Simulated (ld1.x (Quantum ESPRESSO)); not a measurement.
**LDA (PZ) TM dataset for Cu (Z = 29), scalar-relativistic all-electron reference.**

Input for ld1.x (Quantum ESPRESSO) 7.5:

```
&input
   title='Cu', zed=29., rel=1, dft='PZ', iswitch=3,
   config='[Ar] 3d10 4s1 4p0',
   nld=3, rlderiv=2.40, eminld=-2.0, emaxld=5.0, deld=0.02
 /
 &inputp
   pseudotype=2, tm=.true., lloc=0,
   nlcc=.false.,
   file_pseudopw='Cu.UPF', file_wfcaegen='ae.wfc', file_wfcncgen='nc.wfc', file_beta='beta', file_chi='chi'
 /
3
4P  2  1   0.00   0.00  1.00  1.00  0.0
3D  3  2  10.00   0.00  1.00  1.00  0.0
4S  1  0   1.00   0.00  2.20  2.20  0.0
 &test
   configts(1)='3d10 4s1 4p0'
 /
```

Command:

```bash
ld1.x < Cu.in > Cu.out
```

Resulting log (shortened: banner, matrices, multipoles, cross overlaps and the repeated all-electron block are left out):

```
[... start of the log left out ...]
     Ekin =    3352.291624 Ry,    1676.145812 Ha,   45610.251097 eV
     Encl =   -7962.289539 Ry,   -3981.144769 Ha, -108332.468018 eV
     Eh   =    1435.273990 Ry,     717.636995 Ha,   19527.897457 eV
     Exc  =    -129.794245 Ry,     -64.897123 Ha,   -1765.940670 eV

     normalization and overlap integrals

     s(1S/1S) =  1.000000  <r> =   0.0522  <r2> =    0.0037  r(max) =   0.0341
     s(2S/2S) =  1.000000  <r> =   0.2357  <r2> =    0.0655  r(max) =   0.1960
     s(2P/2P) =  1.000000  <r> =   0.2066  <r2> =    0.0524  r(max) =   0.1585
     s(3S/3S) =  1.000000  <r> =   0.7133  <r2> =    0.5889  r(max) =   0.6112
     s(3P/3P) =  1.000000  <r> =   0.7502  <r2> =    0.6671  r(max) =   0.6189
     s(3D/3D) =  1.000000  <r> =   1.0470  <r2> =    1.5711  r(max) =   0.5961
     s(4S/4S) =  1.000000  <r> =   2.8937  <r2> =    9.8815  r(max) =   2.2428
     s(4P/4P) =  1.000000  <r> =   4.8595  <r2> =   29.3066  r(max) =   3.5173

     ------------------------ End of All-electron run ------------------------

     --------------------- Generating NC pseudopotential ---------------------

      Generating local pot.: lloc=0, matching radius rcloc =   2.2000

      Wfc   4P  rcut= 1.008  Using Troullier-Martins method

      Wfc   3D  rcut= 1.008  Using Troullier-Martins method

     ------------------- End of pseudopotential generation -------------------

     Computing logarithmic derivative in   2.40241

 %%%%%%%%%%%%%%%%%%%%%%%%%%%%%%%%%%%%%%%%%%%%%%%%%%%%%%%%%%%%%%%%%%%%%%%%%%%%%%
     Error in routine run_pseudo (1):
     Errors in PS-KS equation
 %%%%%%%%%%%%%%%%%%%%%%%%%%%%%%%%%%%%%%%%%%%%%%%%%%%%%%%%%%%%%%%%%%%%%%%%%%%%%%

     stopping ...
```

The run stopped because the pseudo-atom solver did not find the valence states with the expected number of nodes, which is the usual sign of a ghost state.

The run took about 1.5 s on one core of a shared server CPU.
